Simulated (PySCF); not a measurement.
[V(NCO)4]-: multiplets, ligand field and magnetism

[V(NCO)4]-: V(III) (d2), charge -1. The structure is a PBE0-D3(BJ)/def2-SVP geometry optimised for multiplicity 3; coordination tetrahedral, point group Td, metal–donor distances 1.91 Å.

```
13

V     0.0000    0.0000    0.0000
N     1.1044    1.1044    1.1044
C     1.7948    1.7948    1.7948
O     2.4780    2.4780    2.4780
N     1.1044   -1.1044   -1.1044
C     1.7948   -1.7948   -1.7948
O     2.4780   -2.4780   -2.4780
N    -1.1044   -1.1044    1.1044
C    -1.7948   -1.7948    1.7948
O    -2.4780   -2.4780    2.4780
N    -1.1044    1.1044   -1.1044
C    -1.7948    1.7948   -1.7948
O    -2.4780    2.4780   -2.4780
```

Method (PySCF 2.14, density fitting): CASSCF(2,5) with orbitals averaged over all microstates of the shell, strongly contracted NEVPT2 on the averaged canonical orbitals; basis x2c-TZVPall on the metal, x2c-SVPall elsewhere; spin-free X2C; IEF-PCM dichloromethane; spin-orbit coupling by state interaction with the mean-field operator over all roots.

## Spin-free states

```json
{"2S+1": "3", "deg.": "1", "symmetry": "3A2", "free-ion term": "3F 1.00", "CASSCF / cm⁻¹": "0", "NEVPT2 / cm⁻¹": "0", "f(ED)": "–", "occupations": "1.0 1.0 0.0 0.0 0.0"}
{"2S+1": "3", "deg.": "3", "symmetry": "3T2", "free-ion term": "3F 1.00", "CASSCF / cm⁻¹": "8130", "NEVPT2 / cm⁻¹": "8472", "f(ED)": "0", "occupations": "0.5 0.5 0.3 0.3 0.3"}
{"2S+1": "1", "deg.": "2", "symmetry": "1E", "free-ion term": "1D 0.76", "CASSCF / cm⁻¹": "13636", "NEVPT2 / cm⁻¹": "11499", "f(ED)": "–", "occupations": "1.0 1.0 0.0 0.0 0.0"}
{"2S+1": "3", "deg.": "3", "symmetry": "3T1", "free-ion term": "3F 0.90", "CASSCF / cm⁻¹": "13440", "NEVPT2 / cm⁻¹": "13716", "f(ED)": "2.2e-03", "occupations": "0.2 0.2 0.5 0.5 0.5"}
{"2S+1": "1", "deg.": "3", "symmetry": "1T2", "free-ion term": "1D 0.83", "CASSCF / cm⁻¹": "21264", "NEVPT2 / cm⁻¹": "19522", "f(ED)": "–", "occupations": "0.5 0.5 0.4 0.4 0.4"}
{"2S+1": "1", "deg.": "1", "symmetry": "1A1", "free-ion term": "1G 0.95", "CASSCF / cm⁻¹": "22433", "NEVPT2 / cm⁻¹": "19709", "f(ED)": "–", "occupations": "0.8 0.8 0.1 0.1 0.1"}
{"2S+1": "3", "deg.": "3", "symmetry": "3T1", "free-ion term": "3P 0.90", "CASSCF / cm⁻¹": "23879", "NEVPT2 / cm⁻¹": "21589", "f(ED)": "3.6e-03", "occupations": "0.2 0.2 0.5 0.5 0.5"}
{"2S+1": "1", "deg.": "3", "symmetry": "1T1", "free-ion term": "1G 1.00", "CASSCF / cm⁻¹": "25346", "NEVPT2 / cm⁻¹": "23277", "f(ED)": "–", "occupations": "0.5 0.5 0.3 0.3 0.3"}
{"2S+1": "1", "deg.": "2", "symmetry": "1E", "free-ion term": "1G 0.76", "CASSCF / cm⁻¹": "30379", "NEVPT2 / cm⁻¹": "28857", "f(ED)": "–", "occupations": "0.0 0.0 0.6 0.6 0.6"}
{"2S+1": "1", "deg.": "3", "symmetry": "1T2", "free-ion term": "1G 0.83", "CASSCF / cm⁻¹": "32173", "NEVPT2 / cm⁻¹": "30357", "f(ED)": "–", "occupations": "0.0 0.0 0.6 0.6 0.6"}
{"2S+1": "1", "deg.": "1", "symmetry": "1A1", "free-ion term": "1S 0.95", "CASSCF / cm⁻¹": "54819", "NEVPT2 / cm⁻¹": "46771", "f(ED)": "–", "occupations": "0.2 0.2 0.5 0.5 0.5"}
```

Energies are counted from the ground state at NEVPT2 level. Weights follow the labels. f(ED) is the electric-dipole oscillator strength from the ground state at the fixed geometry, without vibronic coupling; occupations, where given, run over the ligand-field orbitals from the lowest.

## Ligand-field fit

```csv
cm⁻¹,CASSCF
10Dq,7764
B,878
"B, free ion",1086
C,3436
"C, free ion",4071
rms of the fit,335
```

| orbital | CASSCF / cm⁻¹ | metal share | main function |
| --- | --- | --- | --- |
| 1 | 0 | 0.94 | degenerate set |
| 2 | 0 | 0.94 | degenerate set |
| 3 | 7764 | 0.87 | degenerate set |
| 4 | 7764 | 0.87 | degenerate set |
| 5 | 7764 | 0.87 | degenerate set |

ζ = 175 cm⁻¹, against 209 for the free ion.

Spin-orbit levels:

```
E / cm⁻¹  deg.   make-up
     0.0     3  1.00 3A2
  8408.8     1  1.00 3T2
  8445.2     3  1.00 3T2
  8485.6     2  0.99 3T2
  8513.0     3  1.00 3T2
 11505.5     2   0.99 1E
 13619.1     3  1.00 3T1
 13644.1     2  0.99 3T1
 13838.3     3  1.00 3T1
 13937.7     1  1.00 3T1
 19505.3     3  0.99 1T2
 19722.4     1  1.00 1A1
 21449.2     1  1.00 3T1
 21524.2     3  1.00 3T1
 21675.7     2  1.00 3T1
 21702.4     3  0.99 3T1
 23290.7     3  1.00 1T1
 28870.3     2   1.00 1E
 30370.1     3  1.00 1T2
 46787.5     1  1.00 1A1
```

## Magnetism

The ground multiplet follows a spin Hamiltonian with S = 1, g = 1.927, 1.927, 1.927, D = 0 (spin-orbit part alone); the lowest levels hold 100 % of the spin-free ground state. μeff is 2.80 μB at 300 K and 2.73 μB at 10 K; the spin-only value is 2.83 μB.

```
T / K  χT / cm³ K mol⁻¹  μeff / μB
    2             0.929       2.73
    5             0.929       2.73
   10             0.930       2.73
   20             0.932       2.73
   30             0.934       2.73
   50             0.937       2.74
   75             0.942       2.75
  100             0.947       2.75
  150             0.956       2.77
  200             0.965       2.78
  250             0.974       2.79
  300             0.983       2.80
```

Powder magnetisation at 2 K: 0.41 μB at 0.5 T, 0.78 μB at 1 T, 1.32 μB at 2 T, 1.62 μB at 3 T, 1.85 μB at 5 T, 1.91 μB at 7 T.

NEVPT2 on the d shell alone tends to put d–d bands too high for such charged or covalently bound ions.

The job took 28 s on one thread of Intel Xeon Platinum 8488C (shared host), with 216 basis functions and a peak of 0.73 GiB, launched as `OMP_NUM_THREADS=1 python lf_run.py task.json out`.
